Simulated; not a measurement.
Q: The curium ion Cm52+, 44 electrons, occupied as [Kr] 4d8. Method: Dirac Kohn-Sham, PBE, spin-unpolarised, spherical densities, finite nucleus; open shells fill j = l - 1/2 first; Fermi nuclear charge, rms radius 5.8153 fm; computed with a radial shooting solver on a logarithmic mesh with Libxc functionals. Some entries of the table are withheld. Estimate them.

orbital,occ.,eigenvalue (Ry),<r> (bohr)
1s1/2,2,(1),(2)
2s1/2,2,-1984.917,0.05290
2p1/2,2,-1925.752,0.04254
2p3/2,4,-1577.366,0.05332
3s1/2,2,-648.3131,0.1369
3p1/2,2,-621.4077,(3)
3p3/2,4,-538.6109,(4)
3d3/2,4,-496.6256,0.1262
3d5/2,6,-480.1726,0.1316
4s1/2,2,-289.9962,0.2797
4p1/2,2,-277.8148,0.2750
4p3/2,4,-251.3454,0.3035
4d3/2,4,(5),0.2911
4d5/2,4,(6),0.2988
5s1/2,0,-162.6912,0.4872
5p1/2,0,-156.8346,0.4877
5p3/2,0,-145.7314,0.5253

A: 
(1) 1s1/2 eigenvalue (Ry): -9628.127
(2) 1s1/2 <r> (bohr): 0.01281
(3) 3p1/2 <r> (bohr): 0.1282
(4) 3p3/2 <r> (bohr): 0.1467
(5) 4d3/2 eigenvalue (Ry): -232.5764
(6) 4d5/2 eigenvalue (Ry): -227.3372

Run time: the run behind this took 0.09 s on one thread (processor not recorded).
